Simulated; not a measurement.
Ideal-gas functions of CH₅GaSSi, SMILES `[SiH3][GaH][CH]=S` at 600 K and 1 bar, from a frequency run at PBE0-D4/def2-TZVP.

Molar mass 146.93 g/mol, point group C1 (symmetry number 1), electronic degeneracy 1, moments of inertia 100.39, 313.144, 371.137 u Å². Harmonic wavenumbers (cm⁻¹, unscaled): 57, 73, 130, 162, 336, 419, 465, 496, 543, 620, 726, 864, 937, 940, 1044, 1110, 1973, 2200, 2212, 2218, 3130.

Use S(trans) = R[1.5 ln M + 2.5 ln T − 1.1517]; rotational temperatures θ = 24.2544 K / I; S(rot) = R[ln(√π/σ · √(T³/θAθBθC)) + 1.5]; for each mode x = 1.438777 ν̃/T, S = R[x/(eˣ − 1) − ln(1 − e⁻ˣ)] and H = RT x/(eˣ − 1); 1 cm⁻¹ = 0.0119627 kJ/mol; R = 8.31446 J/(mol·K).

Q: By hand: the entropy, in J/(mol·K).

A: Translation 185.6. Rotation: θ = 0.2416, 0.0775, 0.0654 K, giving 124.9. Vibration, mode by mode: 24.87, 22.81, 18.04, 16.23, 10.33, 8.62, 7.83, 7.35, 6.68, 5.74, 4.68, 3.60, 3.14, 3.12, 2.56, 2.26, 0.42, 0.27, 0.26, 0.26, 0.04, in all 149.1. Electronic 0.0. Sum 459.6 J/(mol·K).

Q: By hand: H − E and G − E in kJ/mol, counted from the electronic energy.

A: Zero-point energy ½ × 20655 × 0.0119627 = 123.5; thermal vibration 42.3; translation, rotation and pV give 4 RT = 20.0. H − E = 185.8 kJ/mol, and G − E = 185.8 − 600 × 459.6/1000 = -90.0 kJ/mol.

Vibration gives 32 % of the entropy, 65.7 J/(mol·K) of it from the modes under 150 cm⁻¹: soft modes count most, and the harmonic formula is weakest for them. The sum counts one conformer and one mirror image; others add a mixing term.

Wall times of runs on this molecule (9 atoms): PBE0-D4/def2-TZVP relaxation, 69 s; PBE0-D4/def2-TZVP vibrational analysis, 2.1 min. They ran on 4 threads of Intel Xeon Platinum 8259CL. The hosts were shared, and the program was a development build.
